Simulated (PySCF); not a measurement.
`C1[C@]2(N)[C@H]1[C@@H]2C(F)F`, C5H7F2N

Molfile (atoms numbered from 1):
```
C5H7F2N
     RDKit          3D

 15 16  0  0  0  0  0  0  0  0999 V2000
   -1.0111    1.5648   -1.1486 N   0  0  0  0  0  0  0  0  0  0  0  0
   -0.5806    0.4634   -0.4006 C   0  0  2  0  0  0  0  0  0  0  0  0
   -1.3894   -0.4861    0.4283 C   0  0  0  0  0  0  0  0  0  0  0  0
   -0.4602   -0.9982   -0.6322 C   0  0  2  0  0  0  0  0  0  0  0  0
    0.7639   -0.2125   -0.2415 C   0  0  2  0  0  0  0  0  0  0  0  0
    1.4774   -0.3884    1.0748 C   0  0  0  0  0  0  0  0  0  0  0  0
    1.9363    0.8102    1.5331 F   0  0  0  0  0  0  0  0  0  0  0  0
    2.5826   -1.1626    0.9116 F   0  0  0  0  0  0  0  0  0  0  0  0
   -0.4838    1.6732   -2.0080 H   0  0  0  0  0  0  0  0  0  0  0  0
   -0.9637    2.4267   -0.6150 H   0  0  0  0  0  0  0  0  0  0  0  0
   -1.1741   -0.6287    1.4785 H   0  0  0  0  0  0  0  0  0  0  0  0
   -2.4468   -0.5257    0.2008 H   0  0  0  0  0  0  0  0  0  0  0  0
   -0.6177   -1.6719   -1.4456 H   0  0  0  0  0  0  0  0  0  0  0  0
    1.4831   -0.0166   -1.0352 H   0  0  0  0  0  0  0  0  0  0  0  0
    0.8798   -0.8396    1.8778 H   0  0  0  0  0  0  0  0  0  0  0  0
  2  1  1  6
  2  3  1  0
  3  4  1  0
  4  5  1  0
  5  6  1  0
  6  7  1  0
  6  8  1  0
  4  2  1  0
  5  2  1  0
  1  9  1  0
  1 10  1  0
  3 11  1  0
  3 12  1  0
  4 13  1  6
  5 14  1  6
  6 15  1  0
M  END
```

Computed, not measured: GIAO CAM-B3LYP/STO-3G magnetisability, rotational g tensor and spin-rotation constants, non-relativistic, gas phase (PySCF). Geometry: GFN2-xTB.

(1) Give the nuclear spin-rotation constants along the inertial axes (H = +C I·J) beside the isotropic shieldings.

Results:

(1) Rotational constants 3.7578, 1.3622, 1.2019 GHz. A star marks the isotopologue with that one atom substituted, in its own axes.
| atom | isotope | Caa (kHz) | Cbb (kHz) | Ccc (kHz) | mean (kHz) | σ (ppm) |
| --- | --- | --- | --- | --- | --- | --- |
| N1 | 14N | 0.058 | 0.025 | 0.005 | 0.029 | 292.8 |
| F7 | 19F | -0.011 | 0.833 | 0.253 | 0.358 | 417.1 |
| F8 | 19F | 1.276 | 0.049 | 0.502 | 0.609 | 418.5 |
| H9 | 1H | -0.466 | -0.171 | -0.011 | -0.216 | 32.9 |
| H10 | 1H | -0.459 | -0.030 | -0.125 | -0.204 | 32.4 |
| H11 | 1H | -0.243 | -0.157 | -0.040 | -0.147 | 32.0 |
| H12 | 1H | -0.007 | -0.142 | -0.118 | -0.089 | 31.3 |
| H13 | 1H | -0.418 | -0.049 | -0.089 | -0.186 | 31.7 |
| H14 | 1H | -0.403 | -0.147 | 0.003 | -0.182 | 31.7 |
| H15 | 1H | -0.430 | -0.104 | 0.017 | -0.172 | 29.8 |
| C2 | 13C* | 0.198 | 0.163 | 0.093 | 0.151 | 202.6 |
| C3 | 13C* | 0.223 | 0.083 | 0.141 | 0.149 | 205.7 |
| C4 | 13C* | 0.123 | 0.145 | 0.042 | 0.103 | 219.9 |
| C5 | 13C* | 0.432 | 0.107 | 0.063 | 0.200 | 204.4 |
| C6 | 13C* | 0.605 | 0.172 | 0.230 | 0.336 | 151.4 |

For the geometry as given, no vibrational averaging.

Run time: the PySCF run behind this (15 atoms in its input) took 8.7 s of wall time on one thread of Arm Neoverse V1, with a peak memory of 0.48 GiB. The host was shared, so the time is rough.
